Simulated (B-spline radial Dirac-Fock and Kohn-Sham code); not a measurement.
Two-hole binding energies of Rn⁵⁺

System: radon as Rn⁵⁺, configuration 1s2 2s2 2p6 3s2 3p6 3d10 4s2 4p6 4d10 4f14 5s2 5p6 5d10 6s2 6p1.

Model: relaxed Dirac-Fock hole states (ΔSCF) with Breit and QED corrections and a finite nucleus. Program: a B-spline atomic structure program. U is the two-hole binding energy less the two single-hole energies, the effective repulsion of the holes after relaxation. Each two-hole energy is an average over J within one jj subconfiguration.

```tsv
holes	E(a) (eV)	E(b) (eV)	E(ab) (eV)	U (eV)
1s⁻²	98459.3	98459.3	198710.6	1792.1
1s⁻¹ 3p3/2⁻¹	98459.3	3603.4	102198.5	135.8
2s⁻¹ 2p1/2⁻¹	18122.0	17397.1	35795.5	276.4
2s⁻¹ 3p1/2⁻¹	18122.0	4224.3	22472.2	125.8
2p1/2⁻¹ 3s⁻¹	17397.1	4549.7	22066.9	120.1
2p1/2⁻¹ 3p3/2⁻¹	17397.1	3603.4	21118.9	118.3
2p1/2⁻¹ 3d3/2⁻¹	17397.1	3081.3	20604.7	126.2
2p1/2⁻¹ 3d5/2⁻¹	17397.1	2953.3	20475.5	125.0
2p3/2⁻¹ 3s⁻¹	14678.2	4549.7	?	?
2p3/2⁻¹ 3p1/2⁻¹	14678.2	4224.3	19029.9	127.4
3p1/2⁻²	4224.3	4224.3	8545.2	96.6
4d5/2⁻²	602.1	602.1	1242.1	37.9
4f5/2⁻²	296.3	296.3	630.7	38.1
5d3/2⁻²	113.5	113.5	246.4	19.3
```

Q: Give the missing two-hole energy and U.

A: E(ab) = 19344.0 eV and U = 116.1 eV.

Run: 88 s of CPU time on 1 thread of Neoverse-N1 (shared host), peak memory 0.62 GiB.

Values without a named source are computed, but for edge energies of neutral atoms, which are taken from tables.
